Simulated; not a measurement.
# 1,2-elimination

Start structure (C$_{2}$H$_{8}$InN, singlet), relaxed at PBE0-D4/def2-TZVP:

In1  (-0.055, -0.027, -0.039)
C2  (1.095, -1.509, 1.008)
N3  (-1.564, -0.775, -1.156)
H4  (-1.780, -1.754, -1.242)
C5  (0.121, 2.114, -0.103)
H6  (1.086, -1.311, 2.082)
H7  (2.133, -1.491, 0.672)
H8  (0.685, -2.503, 0.830)
H9  (-2.192, -0.219, -1.712)
H10  (0.065, 2.532, 0.903)
H11  (1.082, 2.402, -0.534)
H12  (-0.677, 2.542, -0.709)
(Å)

The step: C₂H₈InN ([CH3][In]([CH3])[NH2]) → CH₄InN ([CH3][In][NH]) + CH₄; bonds formed: C2–H4; bonds broken: In1–C2, N3–H4. Basis: def2-TZVPP and def2-QZVPP; cores frozen in the correlated methods. Filled d shells of the heavier atoms are correlated. Core potentials replace the inner electrons of the atoms past krypton. The def2 sets are not built for correlating such inner shells, so the correlated values are less sure here. Extrapolation: Hartree–Fock as exp(−7.88 √X), correlation as X^−2.97. Energies below are by CCSD(T) at an estimated basis limit (MP2 extrapolated from triple and quadruple zeta, plus CCSD(T) − MP2 in triple zeta).

(1) What are the electronic barrier and the energy of the step, from the start structure to the end structure? (Judge from chemistry; the value comes from the calculation.)

T1 diagnostic: at most 0.023. The restricted Hartree–Fock reference is unstable towards an unrestricted one at one or more of these structures.

Results:

(1) The calculation gives: Barrier 69.58 kcal/mol; step energy 39.32 kcal/mol (uphill); reverse barrier, their difference, 30.26 kcal/mol. Barrier and step energy count from the start structure, the reverse barrier from the end structure.

The saddle point: One imaginary mode of 1694i cm⁻¹.
```tsv
pair	start (Å)	saddle (Å)	end (Å)
C2–H4	3.66	1.40	1.09
In1–C2	2.15	2.51	3.34
N3–H4	1.01	1.34	2.65
```

Zero-point energy (harmonic, PBE0-D4): ZPE is 59.74 kcal/mol at the start and 56.03 kcal/mol at the saddle, so the barrier goes from 69.58 to 65.88 kcal/mol.

Labels in which every atom is bracketed show which atoms are joined, not bond orders.

For scale, one of the runs: CCSD(T)/def2-TZVPP, 255 basis functions, launched by `dft run in.yaml --threads 8 --pin off --events-out ev --progress --plain --max-ram 19148MiB`. The run took 110 s on 8 CPU threads of an Arm Neoverse V2 (shared host), with 6.3 GiB of host memory at its peak.
